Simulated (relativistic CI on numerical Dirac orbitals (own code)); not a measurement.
**What each ingredient does to the levels of Lv XVI**

Base calculation: Dirac-Coulomb-Breit CI, KLI orbitals optimised for each configuration, QED by a radiative potential, unscaled Slater integrals.

Configurations in the expansion (outside the closed core [Xe] 4f14 5d10): 5f14 6s2 6p6 6d, 5f14 6s2 6p6 7s, 5f14 6s2 6p6 6f, 5f14 6s2 6p5 6d2, 5f14 6s2 6p6 7p, 5f14 6s2 6p6 5g, 5f14 6s2 6p6 6g, 5f14 6s2 6p5 6d 6f, 5f14 6s2 6p6 7d, 5f14 6s 6p6 6d2, 5f14 6s2 6p6 8s, 5f13 6s2 6p6 6d 5g, 5f14 6s2 6p5 6d 7s, 5f13 6s2 6p6 6d2, 5f14 6s2 6p6 8p, 5f14 6s2 6p5 6d 6g, 5f14 6s2 6p6 7f, 5f14 6s 6p6 6d 6f, 5f13 6s2 6p6 6d 7s, 5f14 6s2 6p5 6d 7p, 5f14 6s2 6p6 9s, 5f14 6s2 6p5 6d 5g, 5f14 6p6 6d3, 5f14 6p5 6d4. Double excitations out of closed p, d and f shells are left out; levels of such configurations are missing from the list, as are those of other unlisted configurations, and high levels can miss mixing partners. These lack a partner that the ground configuration has and come out too high: 5f14 6s2 6p5 6d 6f, 5f13 6s2 6p6 6d 5g, 5f14 6s2 6p5 6d 7s, 5f13 6s2 6p6 6d2, 5f14 6s2 6p5 6d 6g.

Variants: (1) P86 correlation estimate; (2) QED terms removed; (3) non-relativistic limit. Shifts of the energy above 5f14 6s2 6p6 6d 2D_3/2, in cm⁻¹, for the lowest level and the first level of each name with at least 55 % of one term (blank where a level changes its place among those of its configuration and J or its character, or is not in the variant):

```
                     Level    Base   Δ(1)   Δ(2)     Δ(3)
    5f14 6s2 6p6 6d 2D_3/2       0      0      0        0
    5f14 6s2 6p6 6d 2D_5/2   65905     -2   -125   -65905
    5f14 6s2 6p6 7s 2S_1/2  292547  +5244  -1888  +257542
   5f14 6s2 6p6 7p 2P°_1/2  447456  +6765   -647  +227427
  5f14 6s2 6p5 6d2 4D°_1/2  487265  +2474   +925   -53621
  5f14 6s2 6p5 6d2 4G°_9/2  554046  +2420   +844  -104994
 5f14 6s2 6p5 6d2 2H°_11/2  566963  +2419   +839         
  5f14 6s2 6p5 6d2 2G°_9/2  593475  +2418   +838         
 5f14 6s2 6p5 6d2 4G°_11/2  620893  +2420   +738         
  5f14 6s2 6p5 6d2 2P°_1/2  640824  +2563   +740  -164292
   5f14 6s2 6p6 7p 2P°_3/2  650627  +6773   -603   +24256
    5f14 6s2 6p6 5g 2G_7/2  669423  -2166    +92  -136719
    5f14 6s2 6p6 5g 2G_9/2  672606  -2172    +59  -139902
  5f14 6s2 6p5 6d2 2P°_3/2  679953  +2446   +725         
5f14 6s2 6p5 6d 7s 4P°_1/2  775531  +7081   -945         
5f14 6s2 6p5 6d 7s 4P°_3/2  790949  +7072   -948         
5f14 6s2 6p5 6d 7s 2P°_1/2  805997  +7002   -917         
5f14 6s2 6p5 6d 7s 4F°_9/2  851501  +7097  -1064         
    5f14 6s2 6p6 7d 2D_3/2  872715  +6708   -223   +11574
5f14 6s2 6p5 6d 7s 2F°_7/2  873185  +7056  -1047         
5f14 6s2 6p5 6d 7s 4D°_7/2  879732  +7075  -1055         
    5f14 6s2 6p6 7d 2D_5/2  902833  +6697   -271   -18543
```

At this charge energies of transitions that change n are usually good to better than 1 %, and those within a shell (Δn = 0) to a few per cent. Levels and lines within the n = 5 or 6 shells can be off by up to 10 % or somewhat more, and those that change n by about 2 %, since core polarisation is missing.

Ionisation energy from the two ground configurations alone: base 261.788 eV; P86 correlation estimate 263.19 eV.

LS names give the leading component of a level, which can be under half, so a name can repeat, a term be missing and a line seem to break the LS rules.

Cost: 4 timed runs behind this took 1.6 to 2.4 s of wall time each, on one thread of AMD EPYC 9R45 (Zen 5). The hosts were shared with other jobs, which can slow a run.
